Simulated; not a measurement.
```yaml
crystal:
  periodic: [false, false, false]
  atoms:
    - {symbol: Cr, position_ang: [-0.450609, 0.546328, -0.776581]}
    - {symbol: C, position_ang: [0.753928, -0.221208, 0.981942]}
    - {symbol: O, position_ang: [1.954602, -0.834185, 1.037537]}
    - {symbol: C, position_ang: [2.017867, -2.239003, 0.817464]}
    - {symbol: C, position_ang: [0.788610, 1.207806, 0.950634]}
    - {symbol: C, position_ang: [-0.425837, 1.942477, 0.906849]}
    - {symbol: C, position_ang: [-1.685406, 1.277838, 0.903619]}
    - {symbol: C, position_ang: [-1.705234, -0.141786, 0.862404]}
    - {symbol: C, position_ang: [-0.498120, -0.902734, 0.913898]}
    - {symbol: H, position_ang: [3.090107, -2.504907, 0.844023]}
    - {symbol: H, position_ang: [1.600932, -2.507608, -0.176614]}
    - {symbol: H, position_ang: [1.485257, -2.804620, 1.612785]}
    - {symbol: H, position_ang: [1.766091, 1.706256, 0.934420]}
    - {symbol: H, position_ang: [-0.387220, 3.039974, 0.856183]}
    - {symbol: H, position_ang: [-2.619346, 1.850880, 0.838560]}
    - {symbol: H, position_ang: [-2.664700, -0.672466, 0.781563]}
    - {symbol: H, position_ang: [-0.545505, -1.996898, 0.868638]}
    - {symbol: C, position_ang: [0.883594, -0.166370, -1.802431]}
    - {symbol: O, position_ang: [1.744481, -0.643949, -2.434746]}
    - {symbol: C, position_ang: [-0.471201, 2.015492, -1.863354]}
    - {symbol: O, position_ang: [-0.488526, 2.961345, -2.550074]}
    - {symbol: C, position_ang: [-1.674753, -0.213698, -1.899281]}
    - {symbol: O, position_ang: [-2.469013, -0.698954, -2.607458]}
basis:
  gaussian: {orbitals: def2-TZVP}
total_charge: 1
magnetization: {spin_polarized: true, initial_magnetization: 1}
hamiltonian: {xc: pbe0, dispersion: d4}
scf: {omitted_lower_state_checks: [starts]}
output: {orbitals: {seedname: orbitals}}
```

```sh
$ dft run in.yaml --threads 4 --pin off --events-out ev --progress --plain --max-ram 9574MiB
```

Question: Does this run fit into the memory that it is given?

Answer: No. It has 527 basis functions, and the program plans for 10 GiB where 9 GiB are given.

The PBE0-D4/def2-TZVP single point behind this (23 atoms in its input) lasted 26 s of wall time on 4 threads of Arm Neoverse N1. The host was shared, so the time is rough. The program was a development build.
